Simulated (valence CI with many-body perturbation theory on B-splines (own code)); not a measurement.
Level structure of Mt58+

Computed by configuration interaction combined with many-body perturbation theory (CI+MBPT): five valence electrons over a frozen Dirac-Fock core [Kr] 4d10, radial functions for each j: 7 s, 7 p, 7 d, 7 f, 4 g, 2 h, with the one-electron correlation potential Σ1, the two-electron term Σ2, the three-electron term Σ3, Breit, model QED; selected CI, second order for the rest, scaled by the run's own slope (own B-spline code, finite nucleus).

No measured spectrum was set against this ion. As an estimate, large intervals hold to a few tenths of a per cent, small ones and those within an open d or f shell to about a per cent. Among the levels kept, up to 450 cm⁻¹ of a level comes from second order outside the variational space, and about a tenth of that is noise between levels of different J, which matters for small intervals. Only levels of the ground parity were solved; by the run's estimate the other parity begins above the list, which can be wrong where configurations are misplaced. The start configuration was taken from a lighter ion of the sequence.

Levels 1 to 45 of 50, with energies above the lowest level, (4f5/2^5) J=5/2. "Leading %" is the weight of the configuration and term that name the level; weights of strongly mixed levels are sums over their largest components and can fall short. In the jj column 3d3/2^4 stands for four electrons in 3d with j = 3/2.

```tsv
No.	Configuration	Term	J	E (eV)	Leading %	Second component	g	Leading jj
1	4f5	4G°	5/2	0.000	34	23 % 4f5 2F°	0.779	4f5/2^5 (98 %)
2	4f5	4G°	7/2	32.034	40	35 % 4f5 6H°	0.986	4f5/2^4 4f7/2 (98 %)
3	4f5	6H°	5/2	33.724	30	15 % 4f5 4D°	0.908	4f5/2^4 4f7/2 (97 %)
4	4f5	4F°	3/2	34.780	39	28 % 4f5 6F°	0.829	4f5/2^4 4f7/2 (98 %)
5	4f5	4D°	1/2	37.310	37	32 % 4f5 2P°	0.005	4f5/2^4 4f7/2 (97 %)
6	4f5	2L°	15/2	37.858	30	24 % 4f5 2K°	0.985	4f5/2^4 4f7/2 (99 %)
7	4f5	2H°	9/2	39.391	25	17 % 4f5 4I°	0.999	4f5/2^4 4f7/2 (95 %)
8	4f5	2I°	11/2	40.993	21	19 % 4f5 4I°	0.991	4f5/2^4 4f7/2 (96 %)
9	4f5	2K°	13/2	41.792	24	20 % 4f5 4L°	0.982	4f5/2^4 4f7/2 (96 %)
10	4f5	2G°	7/2	44.328	22	14 % 4f5 4F°	1.038	4f5/2^4 4f7/2 (92 %)
11	4f5	2H°	9/2	47.492	19	17 % 4f5 2G°	1.043	4f5/2^4 4f7/2 (92 %)
12	4f5	2D°	5/2	49.694	20	18 % 4f5 2F°	1.199	4f5/2^4 4f7/2 (94 %)
13	4f5	2H°	11/2	51.441	25	20 % 4f5 2I°	1.067	4f5/2^4 4f7/2 (92 %)
14	4f5	4P°	3/2	52.413	26	21 % 4f5 2P°	1.444	4f5/2^4 4f7/2 (97 %)
15	4f5	4D°	7/2	65.647	27	23 % 4f5 2F°	1.211	4f5/2^4 4f7/2 (92 %)
16	4f5	6H°	9/2	68.034	41	21 % 4f5 4G°	1.048	4f5/2^3 4f7/2^2 (95 %)
17	4f5	6F°	5/2	69.640	34	25 % 4f5 2F°	0.919	4f5/2^3 4f7/2^2 (97 %)
18	4f5	4M°	15/2	70.658	36	32 % 4f5 4I°	1.046	4f5/2^3 4f7/2^2 (98 %)
19	4f5	6F°	7/2	70.877	23	19 % 4f5 6H°	1.075	4f5/2^3 4f7/2^2 (93 %)
20	4f5	4F°	3/2	71.335	44	31 % 4f5 6F°	0.779	4f5/2^3 4f7/2^2 (98 %)
21	4f5	6H°	11/2	71.508	39	22 % 4f5 4K°	1.046	4f5/2^3 4f7/2^2 (94 %)
22	4f5	2P°	1/2	71.692	47	46 % 4f5 6F°	0.167	4f5/2^3 4f7/2^2 (96 %)
23	4f5	4L°	13/2	72.447	30	26 % 4f5 6H°	1.042	4f5/2^3 4f7/2^2 (95 %)
24	4f5	4M°	17/2	72.776	51	21 % 4f5 2L°	1.015	4f5/2^3 4f7/2^2 (100 %)
25	4f5	4F°	5/2	74.377	19	18 % 4f5 4P°	1.170	4f5/2^3 4f7/2^2 (93 %)
26	4f5	4G°	7/2	75.577	37	17 % 4f5 4H°	0.972	4f5/2^3 4f7/2^2 (96 %)
27	4f5	6F°	9/2	75.985	25	24 % 4f5 4I°	1.077	4f5/2^3 4f7/2^2 (92 %)
28	4f5	4L°	15/2	76.842	46	22 % 4f5 4K°	1.002	4f5/2^3 4f7/2^2 (98 %)
29	4f5	2N°	21/2	76.981	46	36 % 4f5 2O°	1.022	4f5/2^3 4f7/2^2 (99 %)
30	4f5	2N°	19/2	77.074	38	26 % 4f5 4M°	1.021	4f5/2^3 4f7/2^2 (97 %)
31	4f5	4P°	3/2	77.245	38	22 % 4f5 6P°	1.601	4f5/2^3 4f7/2^2 (97 %)
32	4f5	4H°	9/2	77.556	35	20 % 4f5 4G°	1.034	4f5/2^3 4f7/2^2 (96 %)
33	4f5	2M°	17/2	77.949	53	28 % 4f5 2L°	0.994	4f5/2^3 4f7/2^2 (99 %)
34	4f5	2H°	11/2	78.158	25	23 % 4f5 4I°	0.998	4f5/2^3 4f7/2^2 (96 %)
35	4f5	4K°	13/2	78.216	29	25 % 4f5 2K°	0.998	4f5/2^3 4f7/2^2 (98 %)
36	4f5	2K°	13/2	79.154	32	24 % 4f5 4K°	1.008	4f5/2^3 4f7/2^2 (98 %)
37	4f5	4I°	9/2	80.376	24	20 % 4f5 4F°	1.037	4f5/2^3 4f7/2^2 (97 %)
38	4f5	6F°	11/2	80.445	24	24 % 4f5 4G°	1.127	4f5/2^3 4f7/2^2 (89 %)
39	4f5	4G°	5/2	81.243	37	24 % 4f5 4F°	0.850	4f5/2^3 4f7/2^2 (95 %)
40	4f5	2K°	15/2	82.426	41	24 % 4f5 2L°	1.058	4f5/2^3 4f7/2^2 (98 %)
41	4f5	2F°	7/2	82.866	25	23 % 4f5 4F°	1.130	4f5/2^3 4f7/2^2 (94 %)
42	4f5	4G°	5/2	83.827	42	19 % 4f5 6P°	1.053	4f5/2^3 4f7/2^2 (97 %)
43	4f5	2H°	11/2	84.144	33	23 % 4f5 2I°	0.975	4f5/2^3 4f7/2^2 (97 %)
44	4f5	4H°	7/2	85.183	35	31 % 4f5 2G°	0.870	4f5/2^3 4f7/2^2 (97 %)
45	4f5	2D°	3/2	85.211	30	18 % 4f5 4F°	1.224	4f5/2^3 4f7/2^2 (98 %)
```

Where two levels of one J and parity lie close, their mixing, g and order are uncertain.

The ionisation energy to 4f4 3H_4 of the next ion comes out as 3596.1 eV. All 50 levels together are meant to be complete up to 89.591 eV.

The run behind this took 6.8 min (wall time) on one thread of Intel Xeon at 2.3 GHz. The host was shared with other jobs, which can slow a run.
